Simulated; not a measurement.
C3H11BS, singlet: at a first-order saddle point.

in.yaml

```yaml
crystal:
  periodic: [false, false, false]
  atoms:
    - {symbol: B, position_ang: [-0.058810, -0.199395, -0.045864]}
    - {symbol: C, position_ang: [-0.083209, 1.552746, 0.050874]}
    - {symbol: C, position_ang: [-1.471922, -0.758656, 0.415158]}
    - {symbol: C, position_ang: [1.289738, -0.740526, 0.587941]}
    - {symbol: H, position_ang: [-0.071881, 0.715902, -1.125270]}
    - {symbol: S, position_ang: [-0.024692, -0.554650, -2.117651]}
    - {symbol: H, position_ang: [-0.960604, 2.088545, -0.320806]}
    - {symbol: H, position_ang: [-0.142215, 1.554530, 1.142080]}
    - {symbol: H, position_ang: [0.827511, 2.086063, -0.231725]}
    - {symbol: H, position_ang: [-1.646638, -0.513350, 1.469103]}
    - {symbol: H, position_ang: [-1.511363, -1.847791, 0.324697]}
    - {symbol: H, position_ang: [-2.315791, -0.351800, -0.151182]}
    - {symbol: H, position_ang: [2.190551, -0.277040, 0.173535]}
    - {symbol: H, position_ang: [1.301631, -0.551511, 1.668048]}
    - {symbol: H, position_ang: [1.380822, -1.821467, 0.448515]}
    - {symbol: H, position_ang: [1.296973, -0.381601, -2.287254]}
basis:
  gaussian: {orbitals: def2-SVP}
hamiltonian: {xc: pbe, dispersion: d4}
```

Run by:

```bash
dft run in.yaml --threads 8 --pin off --events-out ev --progress --plain --max-ram 19148MiB
```

What the program printed:

```
Functional definition: PBE
  name "PBE"
  cite "Perdew, Burke & Ernzerhof, Phys. Rev. Lett. 77, 3865 (1996) doi:10.1103/PhysRevLett.77.3865"
  parent pbe
  parameter kappa = 0.804
  parameter beta = 0.06672455060314922
  exchange = pbe_x(kappa = kappa, mu = beta*pi^2/3)
  correlation = pbe_c(beta = beta)
1471 factors; their error is unknown
mean field evaluation 1: about -14766.5287 eV, gradient 8.5e1 eV
mean field evaluation 2: about -14694.6167 eV, gradient 1.7e2 eV
mean field evaluation 4: about -14784.2803 eV, gradient 1.4e1 eV
mean field evaluation 8: about -14784.8744 eV, gradient 7.3e-2 eV
mean field evaluation 16: about -14784.8140 eV, gradient 9.7e-5 eV
mean field -14784.81395995 eV, -543.3318915214 hartree, gradient 8.1e-5 eV, S^2 0.000000; 0 other end points of the search recorded, 0 dependent functions left out
reference -14784.81399396 eV, -543.3318927711 hartree; 25, 25 occupied and 104, 104 virtual orbitals, 1471 factors
Total energy: -14785.17301597 eV, -543.3450865866 hartree
```

The lines “mean field evaluation” count trial sets of orbitals through the whole run, from several starts and some on an approximate energy, so they need not fall steadily or lie above the final value.

Time: 0.65 s of wall clock on 8 CPU threads of an Arm Neoverse V2; the host was shared. Peak host memory: 0.66 GiB.
